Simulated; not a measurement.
Neutral seaborgium, 106 electrons, occupied as [Rn] 5f14 6d4 7s2 (the NIST ground configuration). Calculated with a radial shooting solver on a logarithmic mesh with Libxc functionals: non-relativistic Kohn-Sham, PBE, spin-polarised, spherical densities, point nucleus; open shells are filled with parallel spins first (spin-orbit coupling, left out, can overturn this in heavy ions); relativity is left out, which matters for an element this heavy.

Normalised radial functions P(r) = r R(r), r in bohr:

r	6p up	6p down
0.0007707	0.0007	0.0007
0.0009044	0.0010	0.0010
0.00107	0.0014	0.0014
0.001256	0.0019	0.0019
0.001473	0.0025	0.0026
0.001729	0.0034	0.0035
0.002045	0.0047	0.0048
0.0024	0.0064	0.0065
0.002817	0.0086	0.0087
0.003332	0.0117	0.0119
0.00391	0.0156	0.0158
0.004588	0.0207	0.0210
0.005428	0.0277	0.0281
0.00637	0.0362	0.0367
0.007475	0.0469	0.0476
0.008772	0.0600	0.0610
0.01038	0.0768	0.0779
0.01218	0.0954	0.0969
0.01429	0.1162	0.1180
0.0169	0.1393	0.1414
0.01984	0.1603	0.1628
0.02328	0.1775	0.1802
0.02754	0.1867	0.1896
0.03232	0.1816	0.1844
0.03792	0.1576	0.1600
0.0445	0.1105	0.1122
0.05264	0.0354	0.0359
0.06178	-0.0549	-0.0557
0.0725	-0.1495	-0.1518
0.08576	-0.2291	-0.2327
0.1006	-0.2578	-0.2618
0.1181	-0.2170	-0.2203
0.1397	-0.0925	-0.0939
0.1639	0.0805	0.0818
0.1924	0.2521	0.2561
0.2258	0.3511	0.3565
0.2671	0.3117	0.3163
0.3134	0.1249	0.1265
0.3678	-0.1509	-0.1537
0.4351	-0.4147	-0.4214
0.5106	-0.5174	-0.5251
0.5992	-0.4061	-0.4110
0.7088	-0.0832	-0.0821
0.8318	0.3174	0.3251
0.9761	0.6826	0.6945
1.145	0.9167	0.9276
1.355	0.9792	0.9834
1.59	0.8837	0.8796
1.866	0.6952	0.6856
2.207	0.4704	0.4609
2.59	0.2840	0.2781
3.04	0.1499	0.1475
3.596	0.0654	0.0654
4.22	0.0250	0.0257
4.952	0.0079	0.0084
5.811	0.0020	0.0022
6.874	0.0004	0.0004
8.067	0.0001	0.0001
9.467	0.0000	0.0000
11.2	0.0000	0.0000
13.14	0.0000	0.0000

6p up: eigenvalue -36.533 eV, 4 radial nodes at r = 0.0562, 0.153, 0.338, 0.734 bohr, <r> = 1.48 bohr, 90 % of the charge inside 2.13 bohr. 6p down: eigenvalue -34.586 eV, 4 radial nodes at r = 0.0562, 0.153, 0.338, 0.733 bohr, <r> = 1.47 bohr, 90 % of the charge inside 2.12 bohr.

Time and hardware: the run behind this took 0.38 s on one thread (processor not recorded).
